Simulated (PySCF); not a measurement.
A mixed set of molecules.

All values: CAM-B3LYP/def2-SVPD (PySCF) at GFN2-xTB geometries, gas phase, one conformer each. Core orbitals are frozen in the response; Δα² is half the sum of the squared differences of the principal polarisabilities.

**Question.** Rank by mean static polarisability, highest first.
A. `CSc1cccpc1`
B. `C[SiH2][SiH2]/C([SiH3])=C\F`
C. `C=C(C=O)[SiH2]S[SiH3]`
D. `C[SiH](O[SiH2][SiH3])C`

**Answer.** B (17.58 Å³), A (17.25 Å³), C (16.71 Å³), D (15.92 Å³).

**Question.** Rank by dipole moment, highest first.
A. `[CH3:1][SiH2:2][SiH2:3]/[C:4]([SiH3:5])=[CH:6]\[F:7]` with C1–Si2–Si3–C4 -3°, Si2–Si3–C4–Si5 103°
B. `[CH2:1]=[C:2]([CH:3]=[O:4])[SiH2:5][S:6][SiH3:7]` with C1–C2–C3–O4 180°, C1–C2–Si5–S6 0°, C2–Si5–S6–Si7 180°
C. `[CH3:1][SiH:2]([CH3:3])[O:4][SiH2:5][SiH3:6]` with C1–Si2–O4–Si5 -28°, Si2–O4–Si5–Si6 61°

**Answer.** B (1.97 D), A (1.37 D), C (0.83 D).

All values together:

```tsv
SMILES	formula	μ (D)	HOMO (eV)	LUMO (eV)	α (Å³)	Δα (Å³)	electrons	α per electron (Å³)
C[SiH](C)O[SiH2][SiH3]	C2H12OSi3	0.83	-9.17	0.42	15.92	3.50	74	0.215
C[SiH2][SiH2]/C([SiH3])=C\F	C3H11FSi3	1.37	-8.95	0.30	17.58	2.84	80	0.220
C=C(C=O)[SiH2]S[SiH3]	C3H8OSSi2	1.97	-8.55	-1.11	16.71	7.48	78	0.214
CSc1cccpc1	C6H7PS	0.85	-7.49	-0.49	17.25	10.88	74	0.233
```

Conformers: `[CH3:1][SiH:2]([CH3:3])[O:4][SiH2:5][SiH3:6]` with C1–Si2–O4–Si5 -28°, Si2–O4–Si5–Si6 61°; `[CH3:1][SiH2:2][SiH2:3]/[C:4]([SiH3:5])=[CH:6]\[F:7]` with C1–Si2–Si3–C4 -3°, Si2–Si3–C4–Si5 103°; `[CH2:1]=[C:2]([CH:3]=[O:4])[SiH2:5][S:6][SiH3:7]` with C1–C2–C3–O4 180°, C1–C2–Si5–S6 0°, C2–Si5–S6–Si7 180°; `[CH3:1][S:2][c:3]1[cH:4][cH:5][cH:6][p:7][cH:8]1` with C1–S2–C3–C4 -176°.

Cost: 4 timed runs behind this (TDDFT CAM-B3LYP/def2-SVPD; inputs of 15 to 18 atoms) took 82 s to 2.9 min of wall time each, on one thread of Arm Neoverse V1 or Intel Xeon at 2.5 GHz (where recorded). Some hosts were shared with other jobs, which can slow a run.
